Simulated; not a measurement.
Computed with an electronic-structure code on PBE0-D4/def2-TZVP structures; ΔE is electronic, products minus reactants. CCSD(T)/CBS is the MP2 limit (def2-TZVPP, def2-QZVPP) plus CCSD(T) − MP2 in def2-TZVPP, frozen cores. DFT in def2-TZVPP. B3LYP here is the variant with VWN-RPA as its local correlation; programs differ in this. HSE06 is defined as in plane-wave codes. Each species was taken in one conformer, which may not be the lowest.

Consider the isomerisation: `OCC[SiH3]` → `CCO[SiH3]`.

`OCC[SiH3]`:

Z-matrix (Å, degrees):
```
C
C 1 1.510
O 1 1.415 2 108.4
H 1 1.099 2 109.9 3 -121.0
H 1 1.100 2 109.9 3 121.0
Si 2 1.877 1 114.1 3 -179.8
H 2 1.095 1 109.4 3 58.4
H 2 1.095 1 109.3 3 -58.0
H 3 0.960 1 108.6 2 -179.9
H 6 1.489 2 110.8 1 60.2
H 6 1.489 2 110.8 1 -59.7
H 6 1.487 2 110.0 1 -179.7
```

`CCO[SiH3]`:

Z-matrix (Å, degrees):
```
C
C 1 1.508
H 1 1.092 2 110.5
H 1 1.093 2 110.4 3 120.1
H 1 1.092 2 110.5 3 -119.9
O 2 1.416 1 109.3 3 59.9
H 2 1.098 1 110.3 3 -60.9
H 2 1.099 1 110.3 3 -179.2
Si 6 1.642 2 122.3 1 -180.0
H 9 1.491 6 111.0 2 59.9
H 9 1.481 6 106.6 2 -180.0
H 9 1.491 6 111.0 2 -59.9
```

| level | ΔE (kJ/mol) |
| --- | --- |
| revPBE-D4 | -85.1 |
| ωB97M-V | -95.3 |
| revPBE | -85.8 |
| B3LYP | -101.1 |
| HSE06 | -88.7 |
| LC-ωPBE | -91.8 |
| MP2/def2-SVP | -95.6 |
| MP2/def2-QZVPP | -99.0 |

(1) What does CCSD(T)/CBS give? (Best estimate.)

Largest T1 diagnostic among the species: 0.010.

Results:

(1) Computed: -96.2 kJ/mol. The listed levels differ from it by 11.1, 0.9, 10.4, -4.9, 7.5, 4.4, 0.6, -2.8 kJ/mol.

In def2-TZVPP, CCSD(T) changes the Hartree–Fock value by +18.0 kJ/mol (the triples alone add +2.0 kJ/mol) and MP2 changes it by +15.9 kJ/mol. From PBE to PBE0 (25 % exact exchange), in def2-TZVPP and without D4, ΔE moves by −3.1 kJ/mol. Leaving LDA and LC-ωPBE aside and taking each functional with its dispersion term where it has one, the values, not all of them listed here, spread over 20.6 kJ/mol, from BHLYP-D4 to revPBE-D4.

CCSD(T)/CBS has its own doubt, a few kJ/mol and more with outer-core shells, so smaller differences from it don't rank the levels.

Wall times of runs on species here (12 atoms): revPBE-D4/def2-TZVPP single point (2 runs), 1.5 to 1.8 s each; PBE-D4/def2-TZVPP single point (2 runs), 1.9 to 2.3 s each; BHLYP-D4/def2-TZVPP single point (2 runs), 2 to 2.5 s each; wB97M-V/def2-TZVPP single point (2 runs), 8.5 to 10 s each; MP2/def2-QZVPP single point (2 runs), 20 s each; PBE0-D4/def2-TZVP vibrational analysis (2 runs), 92 s to 2 min each. They ran on 4 threads of Arm Neoverse V1 or Arm Neoverse V2. The hosts were shared, and the program was a development build.
